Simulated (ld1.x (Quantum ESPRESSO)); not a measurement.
**protactinium (Pa): TM pseudisation with PBEsol, scalar-relativistic reference atom.**

```json
{
  "Element": "Pa (Z = 91)",
  "Generator": "ld1.x (Quantum ESPRESSO) 7.5",
  "Type": "norm-conserving Troullier–Martins (Kleinman–Bylander form)",
  "Functional": "PBEsol",
  "Relativity": "scalar-relativistic",
  "Frozen core": "[Xe] 4f14 5d10",
  "Valence charge": "13",
  "Reference configuration": "5f2 6s2 6p6 6d0 7s0 7p0 (charge +3)",
  "Partial waves": "6s (bound): rc 1.85 bohr; 6p (bound): rc 2.75 bohr; 5f (bound): rc 1.35 bohr; 6d (bound, empty): rc 4.05 bohr",
  "Local potential": "the d channel",
  "Core correction": "a·sin(br)/r model core, default radius (core density twice the valence density)"
}
```

Poles of the logarithmic derivatives, all-electron (AE) and pseudo (PS). s: poles at -1.2, 2.0 (AE) and -1.6, 0.1, 3.3 (PS) Ry. p: poles at -3.2, -0.4, 3.1 (AE) and -3.2, -0.5, 2.5 (PS) Ry. d: poles at -1.5, 1.0, 4.8 (AE) and -1.5, 0.9, 4.3 (PS) Ry. f: poles at -1.8, 0.2, 3.1 (AE) and -1.8, 0.3, 3.7 (PS) Ry. Test radius 4.41 bohr.

- Cutoffs needed: 100 Ry and 120 Ry (the cutoffs (Ry, on a coarse ladder) from which the occupation-weighted sum of valence levels, in a spherical-Bessel basis at the reference potential, stays within 10 and 1 mRy of its value at 400 Ry)
- Ghost test: no extra level below or beside the all-electron valence levels (s, p, f, d tested) (spherical-Bessel basis up to 400 Ry, 20 bohr box)
- Configuration tests: 1 of 7 tests not solved or not reliable; not counted: 5f3 6s2 6p6 6d0 7s2 7p0 (solver errors, printed error +1.7 eV)

The run behind this took 3.4 s (wall time) on one thread (processor not recorded).
